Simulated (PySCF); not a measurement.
B3LYP has the VWN-RPA correlation part, as in Gaussian. 

These are PySCF with B3LYP-D3(BJ)/def2-TZVP values and carry that method's errors.

```python
import json, numpy as np
from pyscf import gto, dft
from fastk import lowrank_exchange
atoms = """
C      0.350874     1.074704     0.146982
C      0.767396    -0.413093     0.313590
Si    -0.947482    -0.727956    -0.390724
O     -0.996022     0.942939    -0.405808
H      0.977070     1.626723    -0.555413
H      0.302445     1.622064     1.089454
H      0.945223    -0.710878     1.344694
H      1.618712    -0.706199    -0.297002
H     -1.964318    -1.357359     0.486961
H     -1.053896    -1.350945    -1.732736
"""
def scf(charge, spin, dm0=None):
    mol = gto.M(atom=atoms, basis='def2-tzvp', ecp={}, charge=charge, spin=spin, verbose=4, max_memory=5040)
    mf = dft.KS(mol, xc='b3lyp').density_fit(auxbasis="def2-universal-jkfit")
    mf.disp = 'd3bj'
    mf.grids.level = 3
    mf.conv_tol = 1e-8
    mf.max_cycle = 60
    mf.kernel(dm0)
    if not mf.converged:
        mf = mf.newton().run(mf.mo_coeff, mf.mo_occ).undo_soscf()
    return mf
mf = scf(0, 0)
lowrank_exchange(mf)  # same exchange matrices as the stock routine, built faster for response steps
e, occ = np.ravel(mf.mo_energy), np.ravel(mf.mo_occ)
ev = 27.211386245988
occupied, empty = np.sort(e[occ > 0]) * ev, np.sort(e[occ == 0]) * ev
print("highest occupied levels (eV):", np.round(occupied[-6:], 3))
print("lowest empty levels (eV):", np.round(empty[:6], 3))
res = dict(converged=bool(mf.converged), energy=mf.e_tot, dispersion=float(mf.get_dispersion()) if mf.do_disp() else 0.0, nlc=bool(mf.do_nlc()), nao=mf.mol.nao, cycles=mf.cycles,
           occupied=occupied[-8:].tolist(), empty=empty[:8].tolist(), dipole=mf.dip_moment().tolist(), s2=float(mf.spin_square()[0]),
           mulliken=mf.mulliken_pop(verbose=3)[1].tolist(), meta_lowdin=mf.mulliken_meta(verbose=3)[1].tolist())
mf.grids = dft.gen_grid.Grids(mf.mol).set(level=1).build()  # coarser grid for the response steps
for singlet, n in ((True, 6), (False, 3)):
    td = mf.TDA(); td.singlet = singlet; td.nstates = n; td.conv_tol = 1e-4; td.kernel(); td.analyze(verbose=3)
    res["singlets" if singlet else "triplets"] = dict(e=(td.e * ev).tolist(), converged=np.ravel(td.converged).tolist(), f=td.oscillator_strength().tolist() if singlet else None)
dm = mf.make_rdm1()
res["vertical"] = []
for charge, spin in [(1, 1)]:
    ion = scf(charge, spin, np.array([dm / 2, dm / 2]) if dm.ndim == 2 else dm.sum(0))
    res["vertical"].append(dict(charge=charge, spin=spin, energy=ion.e_tot, converged=bool(ion.converged), s2=float(ion.spin_square()[0]), homo=float(np.ravel(ion.mo_energy)[np.ravel(ion.mo_occ) > 0].max() * ev)))
json.dump(res, open("result.json", "w"))
```

Output (fastk is a local helper that only speeds up exchange builds; the second block of atomic charges is the meta-Löwdin one):

```
nuclear repulsion = 173.821343596482
number of shells = 70
number of NR pGTOs = 249
number of NR cGTOs = 166
basis = def2-tzvp
ecp = {}

******** <class 'pyscf.df.df_jk.DFRKS'> ********
method = DFRKS
initial guess = minao
damping factor = 0
level_shift factor = 0
DIIS = <class 'pyscf.scf.diis.CDIIS'>
diis_start_cycle = 1
diis_space = 8
diis_damp = 0
SCF conv_tol = 1e-08
SCF conv_tol_grad = None
SCF max_cycles = 60
direct_scf = False
XC library pyscf.dft.libxc version 7.1.2
    S. Lehtola, C. Steigemann, M. J. T. Oliveira, and M. A. L. Marques,  SoftwareX 7, 1–5 (2018)
XC functionals = b3lyp
    P. J. Stephens, F. J. Devlin, C. F. Chabalowski, and M. J. Frisch,  J. Phys. Chem. 98, 11623 (1994)
radial grids:
    Treutler-Ahlrichs [JCP 102, 346 (1995); DOI:10.1063/1.469408] (M4) radial grids

becke partition: Becke, JCP 88, 2547 (1988); DOI:10.1063/1.454033
grids dens level: 3
symmetrized grids: False
small_rho_cutoff = 0
Initial guess from minao.
tot grids = 120352
******** <class 'pyscf.df.df.DF'> ********
auxbasis = def2-universal-jkfit
Calc dispersion correction with DFTD3.
Parameters: xc=b3lyp, version=d3bj, atm=False
init E= -444.925761505623
  HOMO = -0.338813970247015  LUMO = -0.0605108725366961  gap/eV = 7.57301
cycle= 1 E= -444.534556553498  delta_E= 0.391  |g|= 0.799  |ddm|=  2.3
  HOMO = -0.121563869192772  LUMO = 0.00270438964622328  gap/eV = 3.38151
cycle= 2 E= -444.214640189724  delta_E= 0.32  |g|=  1.5  |ddm|= 1.86
  HOMO = -0.28695103546599  LUMO = -0.0108951272347791  gap/eV = 7.51186
cycle= 3 E= -444.649960176132  delta_E= -0.435  |g|= 0.137  |ddm|= 1.46
  HOMO = -0.279534189592104  LUMO = -0.0134136293900134  gap/eV = 7.24151
cycle= 4 E= -444.652779220566  delta_E= -0.00282  |g|= 0.0717  |ddm|= 0.13
  HOMO = -0.280531930937767  LUMO = -0.0129781229289695  gap/eV = 7.28051
cycle= 5 E= -444.654003298909  delta_E= -0.00122  |g|= 0.0091  |ddm|= 0.053
  HOMO = -0.281114291474936  LUMO = -0.0127857848753675  gap/eV = 7.30159
cycle= 6 E= -444.654021170539  delta_E= -1.79e-05  |g|= 0.00187  |ddm|= 0.00844
  HOMO = -0.280952547069554  LUMO = -0.0126198887787223  gap/eV = 7.30170
cycle= 7 E= -444.654021889167  delta_E= -7.19e-07  |g|= 0.000683  |ddm|= 0.0018
  HOMO = -0.281027371096629  LUMO = -0.0126453850136185  gap/eV = 7.30305
cycle= 8 E= -444.654021999248  delta_E= -1.1e-07  |g|= 0.000149  |ddm|= 0.000606
  HOMO = -0.281030932744722  LUMO = -0.0126601102074622  gap/eV = 7.30274
cycle= 9 E= -444.654022004689  delta_E= -5.44e-09  |g|= 3.43e-05  |ddm|= 0.000144
  HOMO = -0.281022121041311  LUMO = -0.0126542045350896  gap/eV = 7.30266
Extra cycle  E= -444.654022004493  delta_E= 1.96e-10  |g|= 5.01e-05  |ddm|= 6.86e-05
converged SCF energy = -444.654022004493
highest occupied levels (eV): [-11.497 -10.557  -9.787  -8.687  -8.209  -7.647]
lowest empty levels (eV): [-0.344  0.669  1.729  1.732  2.156  2.239]
Calc dispersion correction with DFTD3.
Parameters: xc=b3lyp, version=d3bj, atm=False
Dipole moment(X, Y, Z, Debye):  1.45991, -0.89971,  0.59613
 ** Mulliken atomic charges  **
charge of    0C =      0.05135
charge of    1C =     -0.39220
charge of    2Si =      0.48211
charge of    3O =     -0.42068
charge of    4H =      0.09310
charge of    5H =      0.09312
charge of    6H =      0.11557
charge of    7H =      0.11552
charge of    8H =     -0.06895
charge of    9H =     -0.06895
 ** Mulliken atomic charges  **
charge of    0C =      0.01357
charge of    1C =     -0.48669
charge of    2Si =      0.90656
charge of    3O =     -0.65019
charge of    4H =      0.11080
charge of    5H =      0.11080
charge of    6H =      0.12420
charge of    7H =      0.12420
charge of    8H =     -0.12662
charge of    9H =     -0.12662
tot grids = 36784

******** <class 'pyscf.tdscf.rks.TDA'> for <class 'pyscf.df.df_jk.DFRKS'> ********
nstates = 6 singlet
deg_eia_thresh = 1.000e-03
wfnsym = None
conv_tol = 0.0001
eigh lindep = 1e-12
eigh level_shift = 0
eigh max_cycle = 100

Excitation energies (eV)
[6.12102033 6.7851629  7.22923894 7.24811815 7.84085899 8.25506548]

** Singlet excitation energies and oscillator strengths **
Excited State   1:      6.12102 eV    202.55 nm  f=0.0009
Excited State   2:      6.78516 eV    182.73 nm  f=0.0448
Excited State   3:      7.22924 eV    171.50 nm  f=0.0071
Excited State   4:      7.24812 eV    171.06 nm  f=0.0097
Excited State   5:      7.84086 eV    158.13 nm  f=0.0516
Excited State   6:      8.25507 eV    150.19 nm  f=0.0014

******** <class 'pyscf.tdscf.rks.TDA'> for <class 'pyscf.df.df_jk.DFRKS'> ********
nstates = 3 triplet
deg_eia_thresh = 1.000e-03
wfnsym = None
conv_tol = 0.0001
eigh lindep = 1e-12
eigh level_shift = 0
eigh max_cycle = 100

Excitation energies (eV)
[5.84207379 6.26111567 6.92963445]

** Triplet excitation energies and oscillator strengths **
Excited State   1:      5.84207 eV    212.23 nm  f=0.0000
Excited State   2:      6.26112 eV    198.02 nm  f=0.0000
Excited State   3:      6.92963 eV    178.92 nm  f=0.0000

nuclear repulsion = 173.821343596482
number of shells = 70
number of NR pGTOs = 249
number of NR cGTOs = 166
basis = def2-tzvp
ecp = {}

******** <class 'pyscf.df.df_jk.DFUKS'> ********
method = DFUKS
initial guess = minao
damping factor = 0
level_shift factor = 0
DIIS = <class 'pyscf.scf.diis.CDIIS'>
diis_start_cycle = 1
diis_space = 8
diis_damp = 0
SCF conv_tol = 1e-08
SCF conv_tol_grad = None
SCF max_cycles = 60
direct_scf = False
number electrons alpha = 20  beta = 19
XC library pyscf.dft.libxc version 7.1.2
    S. Lehtola, C. Steigemann, M. J. T. Oliveira, and M. A. L. Marques,  SoftwareX 7, 1–5 (2018)
XC functionals = b3lyp
    P. J. Stephens, F. J. Devlin, C. F. Chabalowski, and M. J. Frisch,  J. Phys. Chem. 98, 11623 (1994)
radial grids:
    Treutler-Ahlrichs [JCP 102, 346 (1995); DOI:10.1063/1.469408] (M4) radial grids

becke partition: Becke, JCP 88, 2547 (1988); DOI:10.1063/1.454033
grids dens level: 3
symmetrized grids: False
small_rho_cutoff = 0
tot grids = 120352
******** <class 'pyscf.df.df.DF'> ********
auxbasis = def2-universal-jkfit
Calc dispersion correction with DFTD3.
Parameters: xc=b3lyp, version=d3bj, atm=False
init E= -444.654022004493
  alpha nocc = 20  HOMO = -0.281035776143964  LUMO = -0.0126596585537035
  beta  nocc = 19  HOMO = -0.301678192175765  LUMO = -0.281035776143964

WARN: HOMO -0.281035776143964 >= LUMO -0.281035776143964

cycle= 1 E= -444.215931176789  delta_E= 0.438  |g|= 0.37  |ddm|= 0.522
  alpha nocc = 20  HOMO = -0.553162523960553  LUMO = -0.267668816955684
  beta  nocc = 19  HOMO = -0.549583271210346  LUMO = -0.541482505407749
  HOMO = -0.54958327121  LUMO = -0.541482505408  gap/eV = 0.22043
cycle= 2 E= -443.958384168509  delta_E= 0.258  |g|= 0.888  |ddm|= 0.73
  alpha nocc = 20  HOMO = -0.547976056543148  LUMO = -0.239073558009821
  beta  nocc = 19  HOMO = -0.542816752125034  LUMO = -0.485890451214672
  HOMO = -0.542816752125  LUMO = -0.485890451215  gap/eV = 1.54904
cycle= 3 E= -444.280741783758  delta_E= -0.322  |g|= 0.0649  |ddm|= 0.46
  alpha nocc = 20  HOMO = -0.520205713502368  LUMO = -0.219031368717687
  beta  nocc = 19  HOMO = -0.515480018528471  LUMO = -0.463466273360247
  HOMO = -0.515480018528  LUMO = -0.46346627336  gap/eV = 1.41537
cycle= 4 E= -444.282690050554  delta_E= -0.00195  |g|= 0.032  |ddm|= 0.0799
  alpha nocc = 20  HOMO = -0.526381983294605  LUMO = -0.221429095566499
  beta  nocc = 19  HOMO = -0.521523488638152  LUMO = -0.460341844431859
  HOMO = -0.521523488638  LUMO = -0.460341844432  gap/eV = 1.66484
cycle= 5 E= -444.283227914577  delta_E= -0.000538  |g|= 0.011  |ddm|= 0.0286
  alpha nocc = 20  HOMO = -0.525567259269672  LUMO = -0.222794188734845
  beta  nocc = 19  HOMO = -0.52080620472897  LUMO = -0.460435603620319
  HOMO = -0.520806204729  LUMO = -0.46043560362  gap/eV = 1.64277
cycle= 6 E= -444.283277586963  delta_E= -4.97e-05  |g|= 0.00764  |ddm|= 0.0114
  alpha nocc = 20  HOMO = -0.525979650030162  LUMO = -0.222641086946474
  beta  nocc = 19  HOMO = -0.521222344106071  LUMO = -0.460369249523247
  HOMO = -0.521222344106  LUMO = -0.460369249523  gap/eV = 1.65590
cycle= 7 E= -444.283307604813  delta_E= -3e-05  |g|= 0.00277  |ddm|= 0.00567
  alpha nocc = 20  HOMO = -0.525927961433776  LUMO = -0.222725293734101
  beta  nocc = 19  HOMO = -0.521188164869578  LUMO = -0.460393632275384
  HOMO = -0.52118816487  LUMO = -0.460393632275  gap/eV = 1.65430
cycle= 8 E= -444.283311349827  delta_E= -3.75e-06  |g|= 0.000853  |ddm|= 0.00222
  alpha nocc = 20  HOMO = -0.525934692223377  LUMO = -0.222718440882424
  beta  nocc = 19  HOMO = -0.521202338238112  LUMO = -0.460432480491619
  HOMO = -0.521202338238  LUMO = -0.460432480492  gap/eV = 1.65363
cycle= 9 E= -444.283311779514  delta_E= -4.3e-07  |g|= 0.000386  |ddm|= 0.000824
  alpha nocc = 20  HOMO = -0.525928086136446  LUMO = -0.222736784780764
  beta  nocc = 19  HOMO = -0.52120103091746  LUMO = -0.460433726345926
  HOMO = -0.521201030917  LUMO = -0.460433726346  gap/eV = 1.65356
cycle= 10 E= -444.28331186741  delta_E= -8.79e-08  |g|= 0.000162  |ddm|= 0.000382
  alpha nocc = 20  HOMO = -0.52593159949601  LUMO = -0.222734971531217
  beta  nocc = 19  HOMO = -0.521207440066128  LUMO = -0.460449121887365
  HOMO = -0.521207440066  LUMO = -0.460449121887  gap/eV = 1.65332
cycle= 11 E= -444.283311886086  delta_E= -1.87e-08  |g|= 2.63e-05  |ddm|= 0.000189
  alpha nocc = 20  HOMO = -0.525930315328949  LUMO = -0.222733154491394
  beta  nocc = 19  HOMO = -0.521206956084256  LUMO = -0.460450283800675
  HOMO = -0.521206956084  LUMO = -0.460450283801  gap/eV = 1.65327
cycle= 12 E= -444.283311886806  delta_E= -7.2e-10  |g|= 1.03e-05  |ddm|= 4.76e-05
  alpha nocc = 20  HOMO = -0.525930352925766  LUMO = -0.222731598287197
  beta  nocc = 19  HOMO = -0.521207164861522  LUMO = -0.460451785943448
  HOMO = -0.521207164862  LUMO = -0.460451785943  gap/eV = 1.65324
Extra cycle  E= -444.283311886746  delta_E= 6.07e-11  |g|= 1.62e-05  |ddm|= 2.1e-05
converged SCF energy = -444.283311886746  <S^2> = 0.75723582  2S+1 = 2.0072228
```

Cost: roughly 40 core-seconds.
